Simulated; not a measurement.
```yaml
crystal:
  periodic: [false, false, false]
  atoms:
    - {symbol: Ti, position_ang: [-0.150574, -0.030444, -0.800887]}
    - {symbol: N, position_ang: [0.011897, 0.247546, 1.069249]}
    - {symbol: C, position_ang: [-0.890091, 1.250344, 1.625965]}
    - {symbol: C, position_ang: [-2.121014, 0.659698, 2.311260]}
    - {symbol: C, position_ang: [0.877263, -0.384780, 2.045775]}
    - {symbol: C, position_ang: [1.865519, -1.363691, 1.431453]}
    - {symbol: H, position_ang: [-1.226772, 1.918764, 0.813301]}
    - {symbol: H, position_ang: [-0.327181, 1.891559, 2.336507]}
    - {symbol: H, position_ang: [-2.711063, 0.084218, 1.580713]}
    - {symbol: H, position_ang: [-1.844750, -0.012810, 3.138696]}
    - {symbol: H, position_ang: [-2.761408, 1.455535, 2.724931]}
    - {symbol: H, position_ang: [1.436172, 0.404297, 2.595023]}
    - {symbol: H, position_ang: [0.279181, -0.914323, 2.817984]}
    - {symbol: H, position_ang: [1.343453, -2.207934, 0.957477]}
    - {symbol: H, position_ang: [2.479335, -0.869344, 0.658566]}
    - {symbol: H, position_ang: [2.543757, -1.759531, 2.202957]}
    - {symbol: O, position_ang: [1.027621, 1.069316, -1.613135]}
    - {symbol: C, position_ang: [1.935482, 2.094290, -1.366914]}
    - {symbol: H, position_ang: [2.927947, 1.847108, -1.788747]}
    - {symbol: H, position_ang: [2.062106, 2.275711, -0.281365]}
    - {symbol: H, position_ang: [1.601450, 3.039596, -1.835006]}
    - {symbol: O, position_ang: [-1.842712, 0.396804, -1.250983]}
    - {symbol: C, position_ang: [-2.914498, 0.225294, -2.119318]}
    - {symbol: H, position_ang: [-2.863419, 0.938799, -2.963557]}
    - {symbol: H, position_ang: [-3.869366, 0.401447, -1.589507]}
    - {symbol: H, position_ang: [-2.945058, -0.798737, -2.538592]}
    - {symbol: O, position_ang: [0.301666, -1.694915, -1.302908]}
    - {symbol: C, position_ang: [1.244455, -2.390523, -2.056947]}
    - {symbol: H, position_ang: [1.892098, -1.698200, -2.628405]}
    - {symbol: H, position_ang: [0.747186, -3.070926, -2.772086]}
    - {symbol: H, position_ang: [1.891319, -3.004168, -1.401520]}
basis:
  gaussian: {orbitals: def2-TZVP}
magnetization: {spin_polarized: true, initial_magnetization: 2}
hamiltonian: {xc: pbe0, dispersion: d4}
scf: {omitted_lower_state_checks: [starts]}
output: {orbitals: {seedname: orbitals}}
```

```sh
$ dft run in.yaml --threads 4 --pin off --events-out ev --progress --plain --max-ram 6963MiB
```

Q: Does this run fit into the memory that it is given?

A: No. It has 500 basis functions, and the program plans for 8 GiB where 7 GiB are given.

Run time: the PBE0-D4/def2-TZVP single point behind this (31 atoms in its input) lasted 14 s of wall time on 4 threads of Arm Neoverse V1. The host was shared with other jobs. The program was a development build.
